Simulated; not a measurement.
`[Cl][Hf]([Cl])([Cl])[Br]` + `C[Se]BCl` → `C[Se][Hf]([Cl])([Cl])[Cl]` + `ClBBr`  (redistribution)

Computed with an electronic-structure code on PBE0-D4/def2-TZVP structures; ΔE is electronic, products minus reactants. CBS: MP2 limit from def2 TZ/QZ plus the TZ coupled-cluster correction, frozen cores. DFT in def2-TZVPP. HSE06 is defined as in plane-wave codes. def2 core potentials past Kr. For Br, Hf, Se outer-core shells are correlated without core-valence functions, which leaves a few kJ/mol of doubt a bond. Scalar relativity is left out up to krypton. Each species was taken in one conformer, which may not be the lowest.

```
      level  ΔE (kJ/mol)
LDA (SPW92)         63.6
      HSE06         68.2
```

What does CCSD(T)/CBS give? (Best estimate.)

The program gave: +62.9 kJ/mol. The listed levels differ from it by 0.7, 5.3 kJ/mol.

Largest T1 diagnostic among the species: 0.013.

In def2-TZVPP, CCSD(T) changes the Hartree–Fock value by −15.1 kJ/mol (the triples alone add −2.5 kJ/mol) and MP2 changes it by −18.6 kJ/mol. The D4 term adds −5.4 kJ/mol with B3LYP and −3.2 kJ/mol with PBE0; it sums over pairs of atoms, weighted by their polarisabilities, and B3LYP, whose exchange is more repulsive, gets the larger term. Leaving LDA and LC-ωPBE aside and taking each functional with its dispersion term where it has one, the values, not all of them listed here, spread over 6.1 kJ/mol, from PBE-D4 to B97M-V. LDA lies −3.4 kJ/mol from PBE without D4.

B3LYP here is the variant with VWN-RPA as its local correlation; programs differ in this.

CCSD(T)/CBS has its own doubt, a few kJ/mol and more with outer-core shells, so smaller differences from it don't rank the levels.

Wall times of runs on species here (4 to 9 atoms): PBE-D4/def2-TZVPP single point (4 runs), 1.2 to 33 s each on 2 to 4 threads; CCSD(T)/def2-TZVPP single point (4 runs), 6.5 s to 5.2 min each on 2 to 4 threads, plus one NVIDIA H100 GPU for one of the runs. The processor was Arm Neoverse V1 (where recorded). Some hosts and some GPUs were shared, and the program was a development build.
